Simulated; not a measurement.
[closo-1-(SMe)B5H4]2- (CH₇B₅S²⁻), relaxed as a singlet with RKS PBE-D4/def2-SVPD, starting from the GFN2-xTB geometry. Force threshold 0.02 eV/Å.

A multiply charged anion in the gas phase is held together partly by the finite basis. Removing one electron lowers the energy by 2.27 eV at PBE0-D4/def2-TZVPD, so it isn't bound. The highest occupied level of the charge -2 singlet lies above zero (up to 4.62 eV). By energy differences it is unbound by 2.26 eV (vertical, against the charge -1 doublet, at LC-ωPBE (ω = 0.30 bohr⁻¹)/def2-SVPD) and held by the finite basis.

Start:

Cartesian coordinates in Å:
```
B -0.4297 -1.7799 0.3670
B -0.7911 -0.3658 1.5893
B -0.6116 -0.2036 -0.0303
B 0.3280 -1.5293 1.7889
B 0.8358 -0.4374 0.6569
H -0.7796 -2.8331 -0.2146
H -1.5539 0.2064 2.4022
S -1.3453 0.9026 -1.5337
C 0.1538 1.9064 -1.9852
H 0.4704 2.4925 -1.1213
H -0.0783 2.5792 -2.8207
H 0.9644 1.2345 -2.2703
H 0.8548 -2.2100 2.7310
H 1.9821 0.0377 0.4408
```

| step | energy (eV) | largest force component (eV/Å) | SCF passes |
| --- | --- | --- | --- |
| 1 | -15348.0206 | 2.341 | 21 |
| 2 | -15348.3252 | 1.192 | 20 |
| 3 | -15348.4076 | 0.300 | 28 |
| 4 | -15348.4149 | 0.040 | 21 |
| 5 | -15348.4154 | 0.021 | 23 |
| 6 | -15348.4162 | 0.015 | 22 |
| 7 | -15348.4165 | 0.013 | 22 |
| 8 | -15348.4168 | 0.010 | 21 |
| 9 | -15348.4172 | 0.049 | 20 |
| 10 | -15348.4177 | 0.079 | 20 |
| 11 | -15348.4182 | 0.182 | 21 |
| 12 | -15348.4197 | 0.125 | 22 |
| 13 | -15348.4223 | 0.046 | 20 |
| 14 | -15348.4238 | 0.250 | 25 |
| 15 | -15348.4272 | 0.088 | 21 |
| 16 (rejected) | -15348.4239 | 0.109 | 26 |
| 17 | -15348.4294 | 0.022 | 20 |
| 18 | -15348.4317 | 0.082 | 22 |
| 19 (rejected) | -15348.4303 | 0.219 | 25 |
| 20 | -15348.4336 | 0.069 | 20 |
| 21 (rejected) | -15348.4331 | 0.150 | 21 |
| 22 | -15348.4347 | 0.016 | 20 |

Force components are those of the run's own axes.

End:

```csv
atom,x (Å),y (Å),z (Å)
B1,-0.520,-1.819,0.460
B2,-0.591,-0.242,1.385
B3,-0.424,-0.344,-0.304
B4,0.335,-1.524,1.917
B5,0.969,-0.786,0.539
H6,-1.062,-2.874,0.114
H7,-1.234,0.612,2.004
S8,-0.967,0.488,-1.880
C9,0.012,2.055,-1.856
H10,-0.235,2.648,-0.949
H11,-0.216,2.657,-2.767
H12,1.097,1.823,-1.825
H13,0.688,-2.121,2.928
H14,2.147,-0.572,0.233
```

By distances, no bond broke or formed. The bond that changes most is B3–S8, from 2.01 to 1.86 Å (atoms count from 1).

The force fell under the threshold at step 6, but the optimiser went on and released 0.019 eV more. No frequencies were taken in this run, so the end may be a saddle point.

Run time 49 s (4 threads of Intel Xeon on a shared host).
